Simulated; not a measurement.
Reactions of H5N2Sb (`[NH2][SbH][NH2]`).

Computed with an electronic-structure code on PBE0-D4/def2-TZVP structures; ΔE is electronic, products minus reactants. CCSD(T)/CBS adds triple-zeta CCSD(T) − MP2 to the extrapolated MP2 energy (def2 sets, frozen cores). This one scheme is used for every species. DFT in def2-TZVPP. Elements past krypton have def2 core potentials. For In, Sb outer-core shells are correlated without core-valence functions, which leaves a few kJ/mol of doubt a bond. Each species was taken in one conformer, which may not be the lowest.

```
                                                                               reaction  r2SCAN-D4 (kJ/mol)  HF/CBS(def2) (kJ/mol)
                                   `[NH2][SbH][NH2]` + CH₃OH → `[NH2][SbH][CH2]O` + NH₃                  21                     31
`[NH2][SbH][NH2]` + `[SiH3][In]([Cl])[Cl]` → `[NH2][SbH][SiH3]` + `[NH2][In]([Cl])[Cl]`                   6                      6
                              `[NH2][SbH][NH2]` + `OCCCS` → `[NH2][SbH][CH2]O` + `NCCS`                  61                     66
                           `[NH2][SbH][NH2]` + `CNC(O)S` → `[NH2][SbH][SH]` + `CNC(N)O`                 -80                    -91
                `[NH2][SbH][NH2]` + `CO[SiH](Cl)Cl` → `C[O][SbH][NH2]` + `N[SiH](Cl)Cl`                  12                     18
```

(1) Give the CCSD(T)/CBS values in the same order. (Best estimate.)

Largest T1 diagnostic: 0.014, for `C[O][SbH][NH2]`.

## Answers

(1) Computed: 17, 1, 60, -77, 14 kJ/mol.

Wall-clock times of runs on species here (4 to 13 atoms): PBE0-D4/def2-TZVPP single point (15 runs), 0.46 to 6 s each on 2 to 4 threads; CCSD(T)/def2-TZVPP single point (15 runs), 1.6 s to 4.6 min each on 2 to 4 threads, plus one NVIDIA H100 GPU for one of the runs. They ran on various AMD EPYC, Arm Neoverse and Intel Xeon processors (where recorded). Some hosts and some GPUs were shared, and the program was a development build.
